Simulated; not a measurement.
(MeMg-mu-OH)2 (C2H8Mg2O2). Total charge 0; singlet. Geometry r2SCAN-D4/def2-SVP.

Cartesian coordinates in Å:
```
C -3.1488 0.2217 1.6723
C 3.1487 -0.2120 -1.6737
Mg -1.2976 0.0767 0.6911
Mg 1.2966 -0.1004 -0.6898
O -0.6086 -0.2052 -1.1167
O 0.6077 0.1795 1.1183
H -3.9091 -0.4647 1.2562
H -3.5845 1.2364 1.6031
H -3.0827 -0.0090 2.7514
H -1.0628 -0.3489 -1.9511
H 3.8463 -0.9212 -1.1905
H 3.0591 -0.5372 -2.7262
H 3.6737 0.7615 -1.6970
H 1.0619 0.3229 1.9527
```

(1) Estimate the orbital energies around the gap (eV) with HF/STO-3G, PBE-D4/def2-SVP, PBE-D4/def2-TZVP, r2SCAN-D4/def2-TZVP, PBE0-D4/def2-TZVP.

Answers

(1) 
| orbital | HF/STO-3G | PBE-D4/def2-SVP | PBE-D4/def2-TZVP | r2SCAN-D4/def2-TZVP | PBE0-D4/def2-TZVP |
| --- | --- | --- | --- | --- | --- |
| HOMO−13 | -21.48 | -15.21 | -15.46 | -16.29 | -17.70 |
| HOMO−12 | -21.48 | -15.21 | -15.46 | -16.29 | -17.70 |
| HOMO−11 | -15.12 | -12.55 | -12.65 | -13.11 | -14.50 |
| HOMO−10 | -12.88 | -10.86 | -10.99 | -11.47 | -12.75 |
| HOMO−9 | -11.54 | -8.56 | -8.64 | -9.01 | -10.38 |
| HOMO−8 | -11.52 | -8.38 | -8.47 | -8.79 | -9.97 |
| HOMO−7 | -11.52 | -8.34 | -8.44 | -8.75 | -9.88 |
| HOMO−6 | -11.52 | -8.34 | -8.44 | -8.74 | -9.87 |
| HOMO−5 | -10.57 | -8.33 | -8.44 | -8.74 | -9.87 |
| HOMO−4 | -9.48 | -7.94 | -8.04 | -8.44 | -9.72 |
| HOMO−3 | -9.31 | -7.64 | -7.80 | -8.23 | -9.53 |
| HOMO−2 | -8.89 | -7.00 | -7.18 | -7.61 | -8.90 |
| HOMO−1 | -7.11 | -5.54 | -5.59 | -5.75 | -6.77 |
| HOMO | -6.75 | -5.32 | -5.38 | -5.57 | -6.57 |
| LUMO | 10.91 | -1.25 | -1.43 | -0.96 | -0.74 |
| LUMO+1 | 13.20 | 0.02 | -0.14 | 0.36 | 0.50 |
| LUMO+2 | 14.04 | 0.05 | -0.11 | 0.43 | 0.60 |
| LUMO+3 | 14.33 | 0.10 | -0.06 | 0.47 | 0.61 |
| LUMO+4 | 16.15 | 0.53 | 0.49 | 0.91 | 1.18 |
| LUMO+5 | 18.17 | 1.51 | 1.13 | 1.87 | 1.95 |

Time and hardware: 5 timed runs behind this (inputs of 14 atoms) took 0.15 to 2.9 s of wall time each (median 1.6 s), on 4 threads of Intel Xeon 6975P-C. Among them: PBE-D4/def2-SVP single point, 0.85 s; PBE-D4/def2-TZVP single point, 1.6 s; r2SCAN-D4/def2-TZVP single point, 2.1 s; PBE0-D4/def2-TZVP single point, 2.9 s. Launch command: `dft run in.yaml --threads 4 --pin off --events-out ev --progress --plain --max-ram 4787MiB`. Each time covers all that its run computed. The hosts were shared with other jobs. The program was a development build.
